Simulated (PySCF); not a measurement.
States of one metal complex from SC-NEVPT2 in the d shell, PySCF, above the ground state:

```
2S+1  degeneracy  energy / cm⁻¹  f (electric dipole)
   3           3              0                    –
   1           2           7123                    –
   1           3           8575                    –
   3           3          12222              1.5e-04
   1           1          17850                    –
   3           3          19351              4.5e-03
   1           3          22221                    –
   1           3          23850                    –
   3           1          25730              2.5e-04
   1           2          36239                    –
   1           1          46656                    –
```

**Question.** Which of these complexes, all computed at model or optimised geometries, gave the data?
A. [AgF4]- (d8, tetrahedral)
B. [Nb(NH3)4]3+ (d2, tetrahedral)
C. RuF6 (d2, octahedral)
D. [Ti(NCH)2]2+ (d2, linear)

**Answer.** A. [AgF4]- (d8, tetrahedral) has 3T1, then 1E at 7123, 1T2 at 8575 cm⁻¹ (NEVPT2). The others: [Nb(NH3)4]3+ (d2, tetrahedral) has 3A2, then 1E at 8447, 3T2 at 15192 cm⁻¹ (NEVPT2); RuF6 (d2, octahedral) has 3T1g, then 1Eg at 6695, 1T2g at 7164 cm⁻¹ (NEVPT2); [Ti(NCH)2]2+ (d2, linear) has 3Φg, then 3Σg- at 1028, 3Πg at 1919 cm⁻¹ (NEVPT2).

The d shell alone is too small an active space for [AgF4]- (an active orbital has only 0.68 squared overlap with the free ion's shell): its levels, fitted parameters, g values and moments show what this model gives and aren't sound predictions.

The d shell alone is too small an active space for [Nb(NH3)4]3+ (an active orbital has only 0.64 squared overlap with the free ion's shell): its levels, fitted parameters, g values and moments show what this model gives and aren't sound predictions.

The d shell alone is too small an active space for RuF6 (an active orbital has only 0.53 squared overlap with the free ion's shell): its levels, fitted parameters, g values and moments show what this model gives and aren't sound predictions.

On [AgF4]-: Real four-coordinate ions of this kind are square planar singlets; the tetrahedron is imposed. NEVPT2 lifts 3T2 from 9969 to 12222 cm⁻¹; on the d shell alone such lifts tend to overshoot. NEVPT2 on the d shell alone tends to put d–d bands too high for such charged or covalently bound ions.

Timing: 4 timed runs behind this (inputs of 5 to 17 atoms) took 7.5 to 24 s of wall time each, on one thread of Arm Neoverse N1 or Arm Neoverse V2. The hosts were shared with other jobs, which can slow a run.
